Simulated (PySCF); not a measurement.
Predicted microwave data (PySCF 2.14.0, PBE0-D3(BJ)/def2-SVP geometry optimisation, gas phase) for one isomer of C3H8BFO:

```
Rotational constants : A = 4963, B = 3544, C = 2353 MHz
Dipole components    : |μa| = 3.55 D, |μb| = 4.26 D, |μc| = 0.47 D
Inertial defect      : -29.66 u·Å²
κ                    : -0.09
```

Problem. Which structure is it? (One computed conformer of each.)
A. `[CH3:1][BH:2][O:3][C@@H:4]([CH3:5])[F:6]` with C1–B2–O3–C4 -1°, B2–O3–C4–C5 175°
B. `[BH2:1][O:2][C@H:3]([CH3:4])[CH2:5][F:6]` with H–B1–O2–C3 0° and 180°, B1–O2–C3–C4 -115°, O2–C3–C5–F6 -179°
C. `[CH3:1][CH:2]([CH3:3])[O:4][BH:5][F:6]` with C1–C2–O4–B5 139°, C2–O4–B5–F6 0°
D. `[BH3-:1][O+:2]1[CH2:3][CH2:4][C@@H:5]1[F:6]` with B1–O2–C3–C4 136°, O2–C3–C4–C5 -8°, C3–C4–C5–F6 121°, B1–O2–C5–C4 -136°
E. `[CH3:1][CH2:2][B:3]([F:4])[O:5][CH3:6]` with C1–C2–B3–F4 -178°, C2–B3–O5–C6 -179°
F. `[BH2:1][O:2][C@@H:3]([F:4])[CH2:5][CH3:6]` with H–B1–O2–C3 180° and 1°, B1–O2–C3–F4 111°, O2–C3–C5–C6 64°

Solution. D. It is [BH3-][O+]1CC[C@@H]1F, an asymmetric top, point group C1. The candidates at the same level (rigid rotor, commonest isotopes):

| SMILES | A (MHz) | B (MHz) | C (MHz) | μa (D) | μb (D) | μc (D) | Δ (u·Å²) | point group | rotor |
| --- | --- | --- | --- | --- | --- | --- | --- | --- | --- |
| CCB(F)OC | 5370 | 2430 | 1727 | 0.74 | 0.65 | 0.00 | -9.42 | Cs | asymmetric top |
| BO[C@@H](F)CC | 4280 | 3103 | 1969 | 1.73 | 0.52 | 0.88 | -24.29 | C1 | asymmetric top |
| [BH3-][O+]1CC[C@@H]1F | 4963 | 3544 | 2353 | 3.55 | 4.26 | 0.47 | -29.66 | C1 | asymmetric top |
| BO[C@H](C)CF | 6449 | 2210 | 1816 | 0.08 | 0.33 | 0.02 | -28.65 | C1 | asymmetric top |
| CC(C)OBF | 6061 | 2246 | 1984 | 1.60 | 0.35 | 0.53 | -53.73 | C1 | asymmetric top |
| CBO[C@@H](C)F | 6734 | 2398 | 1977 | 0.67 | 0.09 | 1.54 | -30.25 | C1 | asymmetric top |

`BO[C@H](C)CF` has B 38 % too low; `CBO[C@@H](C)F` has A 36 % too high; `CCB(F)OC` has B 31 % too low; `BO[C@@H](F)CC` has C 16 % too low; `CC(C)OBF` has B 37 % too low. No structure here is proved a minimum.

Cost: 6 timed runs behind this (PBE0-D3(BJ)/def2-SVP geometry optimisation; inputs of 14 atoms) took 44 s to 2.3 min of wall time each (median 59 s), on one thread of various Arm Neoverse processors (where recorded). Some hosts were shared with other jobs, which can slow a run.
